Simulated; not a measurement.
Ideal-gas functions of C$_{2}$H$_{3}$FSSi, SMILES `FC1=C(S)[SiH2]1` at 500 K and 1 bar, from a frequency run at PBE0-D4/def2-TZVP.

Molar mass 106.2 g/mol, point group Cs (symmetry number 1), electronic degeneracy 1, moments of inertia 120.478, 216.072, 330.547 u Å². Harmonic wavenumbers (cm⁻¹, unscaled): 157, 207, 299, 318, 468, 558, 575, 656, 691, 722, 862, 990, 1030, 1218, 1720, 2226, 2232, 2679.

Use S(trans) = R[1.5 ln M + 2.5 ln T − 1.1517]; rotational temperatures θ = 24.2544 K / I; S(rot) = R[ln(√π/σ · √(T³/θAθBθC)) + 1.5]; for each mode x = 1.438777 ν̃/T, S = R[x/(eˣ − 1) − ln(1 − e⁻ˣ)] and H = RT x/(eˣ − 1); 1 cm⁻¹ = 0.0119627 kJ/mol; R = 8.31446 J/(mol·K).

Task: By hand: the entropy, in J/(mol·K).

Result: Translation 177.8. Rotation: θ = 0.2013, 0.1123, 0.0734 K, giving 121.3. Vibration, mode by mode: 14.99, 12.74, 9.82, 9.34, 6.44, 5.22, 5.02, 4.17, 3.85, 3.59, 2.61, 1.95, 1.78, 1.16, 0.35, 0.10, 0.10, 0.03, in all 83.2. Electronic 0.0. Sum 382.3 J/(mol·K).

Task: By hand: H − E and G − E in kJ/mol, counted from the electronic energy.

Result: Zero-point energy ½ × 17608 × 0.0119627 = 105.3; thermal vibration 23.8; translation, rotation and pV give 4 RT = 16.6. H − E = 145.7 kJ/mol, and G − E = 145.7 − 500 × 382.3/1000 = -45.5 kJ/mol.

Vibration gives 22 % of the entropy. The sum counts one conformer and one mirror image; others add a mixing term.

Wall-clock times of runs on this molecule (8 atoms): PBE0-D4/def2-TZVP relaxation, 42 s; PBE0-D4/def2-TZVP vibrational analysis, 3 min. They ran on 2 threads of Arm Neoverse V1. The hosts were shared, so the times are rough. The program was a development build.
